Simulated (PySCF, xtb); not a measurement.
CH₄FNOSW, SMILES C[O][W](=[NH])([F])=[S], multiplicity 1.

GFN2-xTB run with xtb 6.7.1 at its own geometry gives an orbital gap of 2.47 eV and a dipole moment of 7.07 D.

Geometry optimised at PBE0-D3(BJ)/def2-SVP. The multiplicity is an assumed one; other spin states were not compared. The def2 effective core potentials stand for the cores of W; spin–orbit coupling is left out. The values are those of a single conformer.

### Question
What does PySCF with HF/def2-TZVP give? (An estimate is asked for; the answer gives what the named calculation found.)

### Answer
gap 11.44 eV (levels -9.93 and 1.51 eV), dipole 4.00 D.
